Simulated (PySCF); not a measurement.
Work out the structure from these simulated measurements.

Formula: C4H7GeP.

| Property | Result |
| --- | --- |
| UV, first state | lowest singlet excitation: 4.48 eV (277 nm, f = 0.045) [TDDFT wB97X-D/def2-SVPD] |
| 1H NMR | chemical shifts (computed TMS as zero) by class: 7.22 (2 H), 6.66 (2 H), 5.02 (1 H), 1.64 (2 H) ppm [GIAO CAM-B3LYP/pcSseg-2] |
| 13C NMR | chemical shifts (computed TMS as zero) by class: 157.9 (2 C), 148.4 (2 C) ppm [GIAO CAM-B3LYP/pcSseg-2] |
| Dipole | 1.09 D [wB97X-D/def2-SVPD] |
| Valence photoelectron | vertical ionisation energy: 8.66 eV [ΔSCF wB97X-D/def2-SVPD] |
| Triplet | lowest triplet excitation (Tamm–Dancoff): 2.81 eV [TDA wB97X-D/def2-SVPD] |
| Rotational structure | rotational constants A, B, C: 3.945, 1.376, 1.293 GHz [PBE0-D3(BJ)/def2-SVP] |
| NMR, other nuclei | isotropic shieldings of nuclei other than C and H, by class: 562 (1 P), 1402 (1 Ge) ppm [GIAO CAM-B3LYP/pcSseg-2] |
| Polarisability | 102.3 au [wB97X-D/def2-SVPD] |

Electronic properties: PySCF, gas phase, density fitting. Levels stand in brackets. One conformer (not necessarily the lowest) at the PBE0-D3(BJ)/def2-SVP geometry, without solvent, vibrations or thermal averaging. Relativistic effects, spin–orbit coupling among them, are left out although an element past zinc is present. NMR classes are plain means over equivalent atoms (diastereotopic ones count apart unless rotation or inversion swaps them), as if these changed places fast.

Q: Give a SMILES that accounts for the data.

A: Numbering: `[PH2:1][GeH:2]1[CH:3]=[CH:4][CH:5]=[CH:6]1`. 4 carbons fall into 2 classes; from least to most shielded: alkene CH carbon [C4/C5] (157.9 ppm, 2 C), alkene CH carbon [C3/C6] (148.4 ppm, 2 C, up to 4.2 ppm apart in this geometry). Hydrogen classes from least to most shielded: 2 H on 2 alkene CH carbons, C4/C5 (7.22 ppm), 2 H on 2 alkene CH carbons, C3/C6 (6.66 ppm), 1 H on a germanium bonded to 2 C, P and H, Ge2 (5.02 ppm), 2 H on a three-coordinate phosphorus, P1 (1.64 ppm). The other shieldings belong to: 562 ppm, three-coordinate phosphorus [P1]; 1402 ppm, germanium bonded to 2 C, P and H [Ge2]. The first electron is taken from the HOMO, whose largest Löwdin shares are 0.26 on an alkene CH carbon, 0.25 on an alkene CH carbon, 0.19 on an alkene CH carbon and 0.17 on an alkene CH carbon. By its constants the optimised geometry is an asymmetric top. Structure: `[PH2][GeH]1[CH]=CC=[CH]1`. The assignments are read from this structure; whether some other isomer fits the data as well wasn't checked. NMR values of atoms bound to Ge lack the spin–orbit term that these neighbours bring.

The values belong to the conformer `[PH2:1][GeH:2]1[CH:3]=[CH:4][CH:5]=[CH:6]1`: H–P1–Ge2–C3 -37°, H–P1–Ge2–C3 56°.

Wall times with 13 atoms in the input: PBE0-D3(BJ)/def2-SVP geometry optimisation, 2.4 min; CAM-B3LYP/pcSseg-2 NMR shielding, 3 min; TDDFT wB97X-D/def2-SVPD, 3.5 min. They ran on one thread of Arm Neoverse N1. This isn't a like-for-like benchmark. The hosts were shared with other jobs.
